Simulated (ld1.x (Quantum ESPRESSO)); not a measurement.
# Fm: PAW pseudisation with PBE, fully relativistic reference atom.

fermium (Fm), PAW, made with ld1.x (Quantum ESPRESSO) 7.5 (PBE, fully relativistic). Core [Xe] 4f14 5d10, reference 5f12 6s2 6p6 6d1 7s1 7p0. Waves: 6s (bound): rcut 2.15, rcutus 2.55 bohr; 7s (bound): rcut 2.15, rcutus 2.55 bohr; 6p (bound): rcut 2.10, rcutus 2.40 bohr; 7p (bound, empty): rcut 2.10, rcutus 2.40 bohr; 6d (bound): rcut 2.00, rcutus 2.55 bohr; 6d channel at 0.5 Ry: rcut 2.00, rcutus 2.55 bohr; 5f (bound): rcut 0.85, rcutus 1.05 bohr; 5f channel at 0.35 Ry: rcut 0.85, rcutus 1.05 bohr. Local part: all-electron potential smoothed inside 1.00 bohr (lloc = -2). Core correction: Bessel-smoothed model core, default radius (core density twice the valence density). Augmentation charge: BG, radius 0.80 bohr.

Open shells are filled in proportion to 2j + 1 (rel_dist='average').

Poles of the logarithmic derivatives, all-electron (AE) and pseudo (PS). s: poles at -4.3, 2.9 (AE) and -4.3, 3.8 (PS) Ry. p1/2: poles at -2.6, 4.1 (AE) and -2.5, -1.3, 0.9 (PS) Ry. p3/2: poles at -1.3 (AE) and -3.2, -1.3 (PS) Ry. d3/2: poles at 1.2 (AE) and 1.2, 4.4 (PS) Ry. d5/2: poles at 1.4 (AE) and 1.4, 3.8 (PS) Ry. f5/2: poles at -0.4, 4.7 (AE) and -0.4, 4.6 (PS) Ry. f7/2: poles at -0.2, 4.7 (AE) and -0.2, 4.7 (PS) Ry. Test radius 2.76 bohr.

* Configuration tests: test run stopped at test 1 of 7 (negative rho)

The ghost test of this file was not conclusive.

Run time: the calculation behind this took 3.4 s of wall time on one thread (processor not recorded).
